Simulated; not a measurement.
A set of 12 reactions (ligand exchange), with CCSD(T)/CBS values in kJ/mol:

```csv
reaction,ΔE
`[NH2][AlH][OH]` + `[SiH3]N[SiH3]` → `[NH2][AlH][N]([SiH3])[SiH3]` + H₂O,29.1
`O=[CH][GaH2]` + `N#CO` → `N#C[O][GaH2]` + `C=O`,-128.8
`C[SiH](Cl)[SiH2]O` + `CO[SiH2]N` → `CO[SiH2]N[SiH2]O` + `C[SiH2]Cl`,-83.8
`[F][GeH2][C]1=CC1` + `BCS` → `BC[S][GeH2][F]` + `C1=CC1`,-43.7
`C[Se][Ga]([F])[F]` + `[SiH3][SeH]` → `C[Se][Se][SiH3]` + `[F][GaH][F]`,76.9
`COB(F)[SiH2]F` + HBr → `COB(F)Br` + `F[SiH3]`,-100.5
`[Cl][Al]1[CH2][NH]1` + CH₃OH → `C[O][Al]1[CH2][NH]1` + HCl,34.3
`B[SiH2][SiH](C)F` + NH₃ → `B[SiH2][SiH](C)N` + H–F,86.8
`C[Si](C)(O)Cl` + HCl → `C[Si](C)(Cl)Cl` + H₂O,-1.1
`CB(F)[SiH3]` + `CCO` → `CCOB(C)F` + SiH₄,-180.4
`C=C(F)[SiH2][SeH]` + H₂Se → `[SeH][SiH2][SeH]` + `C=CF`,-69.8
`[SiH3][Ga]1[CH2][CH2]1` + `[SiH3]C#CS` → `[SiH3]C#CS[SiH3]` + `[CH2]1[CH2][GaH]1`,14.6
```

Calculated with an electronic-structure code (gas phase, PBE0-D4/def2-TZVP geometries, no zero-point term in ΔE). CBS: MP2 limit from def2 TZ/QZ plus the TZ coupled-cluster correction, frozen cores. This one scheme is used for every species. Functionals use def2-TZVPP. B3LYP here is the variant with VWN-RPA as its local correlation; programs differ in this. For Br, Ga, Ge, Se outer-core shells are correlated without core-valence functions, which leaves a few kJ/mol of doubt a bond. Scalar relativity is left out up to krypton. One conformer a species, not always the lowest.

(1) Give the mean, mean absolute and largest difference (level minus CCSD(T)/CBS, kJ/mol) for: PBE-D4, PBE0-D4, B3LYP-D4, ωB97X-V, ωB97M-V, B2PLYP, HF/def2-TZVPP, MP2/def2-TZVPP, CCSD/def2-TZVPP, HF/def2-QZVPP, MP2/def2-QZVPP, HF/CBS(def2), MP2/CBS(def2), CCSD/CBS(def2). (An estimate is asked.)

The largest T1 diagnostic in the set is 0.017, for `O=[CH][GaH2]` (customary mark 0.02).

CCSD(T)/CBS is a level of theory with its own doubt, and the functionals carry their triple-zeta basis error, so these figures describe this set and don't rank the functionals.

Results:

(1) The calculation gave: 
```json
{"level": "PBE-D4", "mean": "5.9", "mean absolute": "9.6", "largest": "24.7"}
{"level": "PBE0-D4", "mean": "2.6", "mean absolute": "5.3", "largest": "14.5"}
{"level": "B3LYP-D4", "mean": "3.0", "mean absolute": "5.5", "largest": "23.3"}
{"level": "ωB97X-V", "mean": "0.5", "mean absolute": "4.6", "largest": "-21.6"}
{"level": "ωB97M-V", "mean": "0.2", "mean absolute": "2.8", "largest": "4.4"}
{"level": "B2PLYP", "mean": "2.1", "mean absolute": "4.0", "largest": "13.0"}
{"level": "HF/def2-TZVPP", "mean": "-0.4", "mean absolute": "12.3", "largest": "22.5"}
{"level": "MP2/def2-TZVPP", "mean": "-4.9", "mean absolute": "5.8", "largest": "-23.6"}
{"level": "CCSD/def2-TZVPP", "mean": "0.4", "mean absolute": "4.9", "largest": "-11.6"}
{"level": "HF/def2-QZVPP", "mean": "-0.9", "mean absolute": "12.4", "largest": "22.5"}
{"level": "MP2/def2-QZVPP", "mean": "-5.3", "mean absolute": "5.5", "largest": "-21.2"}
{"level": "HF/CBS(def2)", "mean": "-1.0", "mean absolute": "12.5", "largest": "22.7"}
{"level": "MP2/CBS(def2)", "mean": "-5.2", "mean absolute": "5.4", "largest": "-18.7"}
{"level": "CCSD/CBS(def2)", "mean": "0.0", "mean absolute": "2.0", "largest": "-6.6"}
```

Wall-clock times of runs on species here (2 to 15 atoms): PBE-D4/def2-TZVPP single point (46 runs), 0.2 to 4.1 s each on 2 to 4 threads, plus one NVIDIA H100 GPU for 2 of the runs; B3LYP-D4/def2-TZVPP single point (46 runs), 0.25 to 9 s each on 2 to 4 threads, plus one NVIDIA H100 GPU for 2 of the runs; wB97X-V/def2-TZVPP single point (46 runs), 0.4 to 13 s each on 2 to 4 threads, plus one NVIDIA H100 GPU for 2 of the runs; CCSD(T)/def2-QZVPP single point (15 runs), 0.75 to 87 s each on 2 to 4 threads, plus one NVIDIA H100 GPU for 4 of the runs; PBE0-D4/def2-TZVP relaxation (46 runs), 0.65 s to 2.1 min each on 2 to 4 threads, plus one NVIDIA H100 GPU for 3 of the runs; PBE0-D4/def2-TZVP vibrational analysis (34 runs), 0.8 s to 3.6 min each on 2 to 4 threads. They ran on various AMD EPYC, Arm Neoverse and Intel Xeon processors (where recorded). Some hosts and some GPUs were shared, and the program was a development build.
